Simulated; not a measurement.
An input meant for (FSn)4S6 adamantane (Sn4S6F4) (charge 0, singlet).

```yaml
crystal:
  periodic: [false, false, false]
  atoms:
    - {symbol: Sn, position_ang: [-0.833261, 1.331320, 1.629000]}
    - {symbol: F, position_ang: [-1.550674, 2.476284, 3.029581]}
    - {symbol: S, position_ang: [1.523094, 1.091736, 2.211429]}
    - {symbol: Sn, position_ang: [2.206072, -0.347730, 0.364917]}
    - {symbol: h, position_ang: [4.103102, -0.646971, 0.679506]}
    - {symbol: S, position_ang: [2.132621, 0.722486, -1.825640]}
    - {symbol: Sn, position_ang: [-0.283450, 0.999818, -2.010118]}
    - {symbol: F, position_ang: [-0.527388, 1.860270, -3.738506]}
    - {symbol: S, position_ang: [-1.238945, 2.585976, -0.422689]}
    - {symbol: S, position_ang: [-1.525315, -1.089732, -2.210980]}
    - {symbol: Sn, position_ang: [-1.088907, -1.983508, 0.015971]}
    - {symbol: F, position_ang: [-2.026343, -3.688861, 0.030268]}
    - {symbol: S, position_ang: [-2.130163, -0.724680, 1.826992]}
    - {symbol: S, position_ang: [1.239555, -2.586416, 0.420269]}
basis:
  gaussian: {orbitals: def2-SVPD}
hamiltonian: {xc: {name: wB97}}
output: {forces: true}
```

```sh
$ dft run in.yaml --threads 2 --pin off --events-out ev --progress --plain --max-ram 32768MiB --backend cpu
```

(1) Predict how the program answers.

## Answers

(1) The input was rejected before any iteration. An element symbol is wrong.
```
Error: YAML parse error: error: line 8 column 16: `h` is not an element symbol (H … Og, case-exact)
 6 |     - {symbol: S, position_ang: [1.523094, 1.091736, 2.211429]}
 7 |     - {symbol: Sn, position_ang: [2.206072, -0.347730, 0.364917]}
 8 |     - {symbol: h, position_ang: [4.103102, -0.646971, 0.679506]}
 9 |     - {symbol: S, position_ang: [2.132621, 0.722486, -1.825640]}
10 |     - {symbol: Sn, position_ang: [-0.283450, 0.999818, -2.010118]}
```

Run time: the run behind this (14 atoms in its input) lasted 0.05 s of wall time on 2 threads of AMD EPYC 7R13. The host was shared with other jobs. The program was a development build.
